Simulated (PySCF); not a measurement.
## (EtZn-mu-NMe2)2: computed shieldings and shifts

(EtZn-mu-NMe2)2, C8H22N2Zn2, point group C1.

Geometry (Å), atoms numbered from 1 in this order:
```xyz
34

Zn    0.8667    0.0357    1.1787
C     1.9339    0.5208    2.7713
C     1.4071    1.7374    3.5324
N    -0.7348   -1.2010    0.8594
C    -1.8875   -0.8886    1.6833
C    -0.3945   -2.6066    0.9820
Zn   -0.8662   -0.5492   -1.0636
C    -2.0645   -0.7600   -2.6193
C    -1.7240    0.1555   -3.7929
N     0.8319    0.5673   -0.7907
C     1.9691    0.0677   -1.5400
C     0.6554    1.9873   -1.0289
H     1.9751   -0.3528    3.4458
H     2.9766    0.7018    2.4554
H     0.3789    1.5832    3.9008
H     1.3841    2.6423    2.9021
H     2.0234    1.9862    4.4156
H    -1.7024   -1.0978    2.7563
H    -2.1533    0.1791    1.6019
H    -2.7838   -1.4716    1.3901
H     0.4836   -2.8564    0.3617
H    -1.2220   -3.2696    0.6574
H    -0.1479   -2.8877    2.0259
H    -3.1065   -0.5907   -2.2932
H    -2.0375   -1.8166   -2.9424
H    -1.7900    1.2215   -3.5175
H    -2.3952    0.0118   -4.6594
H    -0.6966   -0.0074   -4.1596
H     2.9145    0.5757   -1.2597
H     2.1170   -1.0119   -1.3626
H     1.8442    0.2043   -2.6335
H     0.4821    2.2132   -2.1003
H     1.5382    2.5795   -0.7129
H    -0.2130    2.3764   -0.4704
```

GIAO calculations in PySCF on the PBE0-D3(BJ)/def2-SVP structure: isolated species, non-relativistic, equivalent atoms averaged; basis pcSseg-1 (pcSseg-2 on Zn).

(1) Give the isotropic shieldings (ppm) with PBE0.

(2) And the chemical shifts, against references computed in the same way?

Results:

(1) 
```csv
atoms,environment,PBE0
Zn1/Zn7,"Zn bonded to C, 2 N",1546
N4/N10,"nitrogen bonded to 2 C, 2 Zn",226.1
C5/C6/C11/C12,"carbon bonded to N, 3 H",140.8
C3/C9,"carbon bonded to C, 3 H",169.5
C2/C8,"carbon bonded to C, Zn, 2 H",186.2
H18/H19/H20/H21/H22/H23/H29/H30/H31/H32/H33/H34,hydrogen on a carbon bonded to N,28.76
H15/H16/H17/H26/H27/H28,hydrogen on a carbon bonded to C,30.01
H13/H14/H24/H25,"hydrogen on a carbon bonded to C, Zn",30.96
HOMO–LUMO gap (eV),–,5.98
```

(2) 
```json
{"atoms": "N4/N10", "nucleus, reference": "$^{15}$N, NH3", "PBE0": "39.6"}
{"atoms": "C5/C6/C11/C12", "nucleus, reference": "$^{13}$C, TMS", "PBE0": "43.6"}
{"atoms": "C3/C9", "nucleus, reference": "$^{13}$C, TMS", "PBE0": "14.9"}
{"atoms": "C2/C8", "nucleus, reference": "$^{13}$C, TMS", "PBE0": "-1.8"}
{"atoms": "H18/H19/H20/H21/H22/H23/H29/H30/H31/H32/H33/H34", "nucleus, reference": "$^{1}$H, TMS", "PBE0": "2.51"}
{"atoms": "H15/H16/H17/H26/H27/H28", "nucleus, reference": "$^{1}$H, TMS", "PBE0": "1.25"}
{"atoms": "H13/H14/H24/H25", "nucleus, reference": "$^{1}$H, TMS", "PBE0": "0.31"}
```

Experimental scales use liquid or dissolved standards, which lie at an offset from isolated NH3 (liquid NH3: subtract about 20 ppm).

Cost: the PBE0/pcSseg-1 Zn:pcSseg-2 NMR shielding run behind this (34 atoms in its input) took 2 min (wall time) on 2 threads of Intel Xeon 6975P-C, with a peak memory of 3.9 GiB. The host was shared with other jobs.
